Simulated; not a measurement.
Reactions of Cl₂F₂H₃NSi₂ (`F[SiH](F)N[SiH](Cl)Cl`).

Isolated molecules relaxed with PBE0-D4/def2-TZVP; ΔE leaves out vibrations. CCSD(T)/CBS adds triple-zeta CCSD(T) − MP2 to the extrapolated MP2 energy (def2 sets, frozen cores). This one scheme is used for every species. Functionals use def2-TZVPP. No spin–orbit coupling; open shells (•) take unrestricted orbitals. For Ge outer-core shells are correlated without core-valence functions, which leaves a few kJ/mol of doubt a bond. Scalar relativity is left out up to krypton. One conformer a species, not always the lowest.

```tsv
reaction	HF/CBS(def2) (eV)	ωB97M-V (eV)	PBE-D4 (eV)
`F[SiH](F)N[SiH](Cl)Cl` + `C=C=N` → `C=C=N[SiH](F)F` + `N[SiH](Cl)Cl`	-0.09	0.04	0.02
`F[SiH](F)N[SiH](Cl)Cl` + `F[Si](F)(Cl)[GeH3]` → `F[Si](F)(Cl)[SiH](Cl)Cl` + `F[SiH](F)[NH][GeH3]`	0.87	0.95	0.84
`F[SiH](F)N[SiH](Cl)Cl` + `FC(F)(F)[O][GeH3]` → `FC(F)(F)O[SiH](Cl)Cl` + `F[SiH](F)[NH][GeH3]`	0.01	0.05	0.07
`F[SiH](F)N[SiH](Cl)Cl` + `C[SiH](F)S` → `C[SiH](F)N[SiH](Cl)Cl` + `F[SiH](F)S`	0.10	0.06	0.05
`F[SiH](F)N[SiH](Cl)Cl` + `OC(F)[SiH3]` → `OC(F)[SiH](F)F` + `[SiH3]N[SiH](Cl)Cl`	0.22	0.26	0.24
`F[SiH](F)N[SiH](Cl)Cl` → `[NH][SiH](Cl)Cl`• + `F[SiH]F`•	4.23	5.54	5.17
`F[SiH](F)N[SiH](Cl)Cl` → `F[Si]F` + `N[SiH](Cl)Cl`	2.35	2.18	2.11
```

**Question.** Give the CCSD(T)/CBS values in the same order. (An estimate is asked.)

**Answer.** Computed: 0.04, 0.91, 0.02, 0.07, 0.26, 5.59, 2.33 eV.

Largest T1 diagnostic: 0.015, for `F[Si]F`.

Wall-clock times of runs on species here (3 to 13 atoms): PBE-D4/def2-TZVPP single point (18 runs), 0.6 to 12 s each on 2 to 4 threads, plus one NVIDIA H100 GPU for 4 of the runs; PBE0-D4/def2-TZVP vibrational analysis (12 runs), 4.3 s to 3.1 min each on 2 to 4 threads. They ran on various AMD EPYC, Arm Neoverse and Intel Xeon processors (where recorded). Some hosts and some GPUs were shared, so the times are rough. The program was a development build.
